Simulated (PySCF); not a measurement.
Choosing a basis for TDDFT

Compound: C5H7B.
Atom-mapped SMILES: `[CH:1]#[C:2][C:3](=[CH2:4])[BH:5][CH3:6]` (hydrogens: H7 on C1; H8, H9 on C4; H10 on B5; H11, H12, H13 on C6)

TDDFT with PBE0 (PySCF), vertical singlets, core orbitals frozen in the response, spherical d and f functions. One conformer (not necessarily the lowest) at the PBE0-D3(BJ)/def2-SVP geometry, without solvent, vibrations or thermal averaging.

Q: How do the low singlets change with the basis? Take 6-31G*, def2-SVP, 6-31+G*, def2-SVPD, aug-cc-pVDZ, def2-TZVP and def2-TZVPD.

A: 

```csv
basis,functions,diffuse,S1 (eV),S2 (eV),S3 (eV),S4 (eV),S5 (eV),LUMO (eV),α (au)
6-31G*,98,no,4.41,4.74,5.62,5.89,6.29,-1.66,62.5
def2-SVP,119,no,4.43,4.74,5.53,5.83,6.23,-1.90,66.3
6-31+G*,122,yes,4.42,4.69,5.55,5.83,6.05,-1.96,72.3
def2-SVPD,176,yes,4.42,4.70,5.50,5.79,6.13,-2.02,76.5
aug-cc-pVDZ,201,yes,4.39,4.65,5.49,5.77,6.01,-2.01,78.5
def2-TZVP,228,no,4.40,4.67,5.51,5.78,6.10,-1.99,74.5
def2-TZVPD,285,yes,4.39,4.66,5.50,5.77,6.05,-2.01,78.3
```

States are compared by their number. Against the largest diffuse basis here (def2-TZVPD, itself not a converged limit), sets without diffuse functions differ by up to 0.04 eV in S1 and 0.24 eV in S5; the smaller diffuse sets differ by up to 0.03 and 0.08 eV. State by state, the largest deviation of a set without diffuse functions is S1 0.04, S2 0.09, S3 0.11, S4 0.12, S5 0.24 eV. The same number needn't mean the same state in each row. Against def2-TZVPD the polarisability deviates by -20% in 6-31G*, -15% in def2-SVP, -8% in 6-31+G*, -2% in def2-SVPD, 0% in aug-cc-pVDZ, -5% in def2-TZVP. A single + in a Pople set puts diffuse functions on heavy atoms only.

Wall times with 13 atoms in the input: TDDFT PBE0/6-31G*, 9.2 s; TDDFT PBE0/def2-SVP, 10 s; TDDFT PBE0/6-31+G*, 12 s; TDDFT PBE0/aug-cc-pVDZ, 23 s; TDDFT PBE0/def2-TZVP, 26 s; TDDFT PBE0/def2-TZVPD, 39 s; TDDFT PBE0/def2-SVPD, 87 s. They ran on one thread of Arm Neoverse V1. Each time covers all that its run computed. The hosts were shared with other jobs.
